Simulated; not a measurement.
`BCB(N)[SiH3]` + NH₃ → `BN` + `CB(N)[SiH3]`  (ligand exchange at a B–C bond)

Isolated molecules relaxed with PBE0-D4/def2-TZVP; ΔE leaves out vibrations. CCSD(T)/CBS adds triple-zeta CCSD(T) − MP2 to the extrapolated MP2 energy (def2 sets, frozen cores). This one scheme is used for every species. Functionals use def2-TZVPP. HSE06 is defined as in plane-wave codes. Each species was taken in one conformer, which may not be the lowest.

| level | ΔE (kcal/mol) |
| --- | --- |
| HSE06-D4 | -31.0 |
| PBE | -32.0 |
| HSE06 | -31.8 |
| CCSD(T)/def2-TZVPP | -30.9 |

Q: What does CCSD(T)/CBS give? (Estimate.)

A: the program gave: -30.4 kcal/mol. The listed levels differ from it by -0.6, -1.6, -1.4, -0.5 kcal/mol.

Largest T1 diagnostic among the species: 0.013.

At CCSD(T), def2-SVP lies −4.2 kcal/mol from the extrapolated value and def2-TZVPP −0.4 kcal/mol. In def2-TZVPP, CCSD(T) changes the Hartree–Fock value by +2.6 kcal/mol (the triples alone add +0.4 kcal/mol) and MP2 changes it by +2.8 kcal/mol.

CCSD(T)/CBS has its own doubt, a few kJ/mol and more with outer-core shells, so smaller differences from it don't rank the levels.

Wall times of runs on species here (4 to 14 atoms): HSE06-D4/def2-TZVPP single point, 0.65 s on 2 threads; PBE0-D4/def2-TZVP vibrational analysis (4 runs), 7.5 s to 3.9 min each on 2 to 4 threads. They ran on various AMD EPYC, Arm Neoverse and Intel Xeon processors (where recorded). Some hosts were shared, so the times are rough. The program was a development build.
